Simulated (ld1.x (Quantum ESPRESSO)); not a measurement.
# actinium (Ac) PAW: all-electron and pseudo phase curves

```json
{
 "Element": "actinium (Ac)",
 "Generator": "ld1.x (Quantum ESPRESSO) 7.5",
 "Type": "PAW",
 "Functional": "LDA (PZ)",
 "Relativity": "scalar-relativistic",
 "Frozen core": "[Xe] 4f14",
 "Valence charge": "21",
 "Reference configuration": "5d10 6s2 6p6 6d2 7s1 7p0",
 "Partial waves": "6s (bound): rcut 2.05, rcutus 2.40 bohr; 7s (bound): rcut 2.05, rcutus 2.40 bohr; 6p (bound): rcut 3.05, rcutus 3.35 bohr; 7p (bound, empty): rcut 3.05, rcutus 3.35 bohr; 5d (bound): rcut 1.65, rcutus 1.75 bohr; 6d (bound): rcut 1.65, rcutus 1.75 bohr; 5f channel at 0.3 Ry: rcut 2.25, rcutus 3.00 bohr; 5f channel at 2.25 Ry: rcut 2.25, rcutus 3.00 bohr",
 "Local potential": "all-electron potential smoothed inside 2.65 bohr (lloc = -1)",
 "Core correction": "Bessel-smoothed model core inside 0.95 bohr",
 "Augmentation charge": "PSQ, inside the norm-conserving radii"
}
```

The phase is arctan(r·u′/u) with u = r·R(r), unwrapped; energies in Ry, scanned from -8 to 5 Ry. A pole is an energy at which the radial function vanishes at the test radius. The pseudo phase is shifted by a multiple of π to meet the all-electron one at the reference energy, and phase errors are pseudo minus all-electron; the curves can meet again beyond the range given. Levels narrower than the energy grid can be missing from the lists of poles.

```csv
channel,radius (bohr),reference energy (Ry),"poles, all-electron","poles, pseudo",unbroken range about the reference energy with phases within 0.05 rad,phase error 1 Ry above the reference energy (rad)
s,3.64,-0.28,"-2.92, 1.28","-2.92, 1.51, 2.12",below 1.6,+0.006
p,3.64,-0.08,"-1.33, 2.50","-3.25, -1.33, 2.30",-3.1 to 0.6,-0.043
d,3.64,-0.15,"0.48, 4.45",0.48,below 1.6,+0.007
f,3.64,0.30,"0.17, 2.81","0.17, 2.83",0.1 to 1.0,+0.097
```

The ghost test of this file was not conclusive. Its overlap operator is not positive definite in a basis up to 400 Ry (lowest eigenvalue s -1.61, p -0.16), so the file is unfit for use: the generalised eigenproblem breaks down once the basis is large enough, and its test numbers describe a broken file.

Phases in the p channel:

```tsv
E (Ry)	all-electron	pseudo
-8.00	1.470	4.612
-7.76	1.468	4.611
-7.52	1.467	4.609
-7.28	1.465	4.607
-7.04	1.463	4.605
-6.80	1.461	4.603
-6.56	1.459	4.601
-6.32	1.456	4.599
-6.08	1.454	4.597
-5.84	1.451	4.594
-5.60	1.448	4.591
-5.36	1.445	4.589
-5.12	1.442	4.586
-4.88	1.438	4.582
-4.64	1.434	4.579
-4.40	1.430	4.576
-4.16	1.425	4.572
-3.92	1.419	4.570
-3.68	1.413	4.569
-3.44	1.406	4.586
-3.20	1.398	1.313
-2.96	1.388	1.366
-2.72	1.376	1.363
-2.48	1.360	1.350
-2.24	1.337	1.329
-2.00	1.299	1.292
-1.76	1.205	1.198
-1.52	-0.074	-0.090
-1.28	-1.625	-1.627
-1.04	-1.736	-1.738
-0.80	-1.794	-1.796
-0.56	-1.849	-1.850
-0.32	-1.917	-1.917
-0.08	-2.018	-2.018
0.16	-2.202	-2.204
0.40	-2.611	-2.627
0.64	-3.435	-3.489
0.88	-4.078	-4.124
1.12	-4.355	-4.388
1.36	-4.490	-4.517
1.60	-4.569	-4.593
1.84	-4.622	-4.645
2.08	-4.662	-4.684
2.32	-4.693	-4.715
2.56	-4.719	-4.742
2.80	-4.743	-4.768
3.04	-4.767	-4.793
3.28	-4.791	-4.819
3.52	-4.817	-4.849
3.76	-4.848	-4.885
4.00	-4.888	-4.930
4.24	-4.944	-4.994
4.48	-5.034	-5.093
4.72	-5.208	-5.271
4.96	-5.652	-5.648
```

The run behind this took 1.6 s on one thread (processor not recorded).
